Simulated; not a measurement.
Final energies of [VO]+ in kcal/mol relative to the state "triplet", each level at its own relaxed geometry (unnamed code in def2-TZVP; open shells unrestricted; singlets unrestricted at PBE, unrestricted at r2SCAN, unrestricted at B3LYP (VWN5), unrestricted at PBE0). These are local relaxations, not a global search.

A dagger marks a broken-symmetry M_S = 0 solution, which mixes the singlet with higher spin states; where it is the zero, the whole column rests on it.

The multiplicity alone is fixed; the levels may sit in different spatial states of the open shells. CCSD(T) was run as well and is left out as doubtful (T1 = 0.091).

The structure taken as zero, at PBE0/def2-TZVP:

```xyz
2

V     -0.0029    -0.0023    -0.7625
O      0.0029     0.0023     0.7625
```
Charge +1, spin multiplicity 3.

```tsv
state	ends at PBE0 as	PBE	r2SCAN	B3LYP (VWN5)	PBE0
quintet	bonds of the start (C∞v)	78.0	64.6	62.2	60.7
triplet	bonds of the start (C∞v)	0.0	0.0	0.0	0.0
singlet	bonds of the start (C∞v)	8.3†	5.0†	7.6†	9.0†
```

singlet at PBE0: With <S²> = 1.00, this M_S = 0 solution mixes singlet and triplet and is not a pure singlet.
